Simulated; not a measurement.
The gradient vanishes at this geometry of CH2(OH)2.

```xyz
7

C     -0.1675     0.0000    -0.3440
O     -0.2333     0.0000     1.0770
H     -1.1658     0.0000     1.3512
O      1.1914     0.0000    -0.7004
H      1.6859     0.0000     0.1384
H     -0.6553     0.9052    -0.7610
H     -0.6553    -0.9052    -0.7610
```
Charge 0, spin multiplicity 1.

**Question.** Is this stationary point a minimum or a saddle point for PBE/def2-TZVP, restricted? Give the evidence from the Hessian.

**Answer.** Saddle of order 2, 390i, 123i cm⁻¹. Harmonic wavenumbers (cm⁻¹): 390i, 123i, 491, 972, 1034, 1120, 1171, 1196, 1312, 1423, 1504, 2871, 2891, 3690, 3711. The lowest imaginary mode moves mainly H5. Stepping along it and relaxing lowers the energy by 12.97 kJ/mol: the bonds are kept, in a shape that is tetrahedral (that point against this one: another conformation, H–O–C–O torsions 79° against 0/180°), and the point group is then Cs (minimum). Another start of this set ends 11.19 kJ/mol lower than the final point (tetrahedral; that end against this one: another conformation, H–O–C–O torsions 62° against 79°; C2).
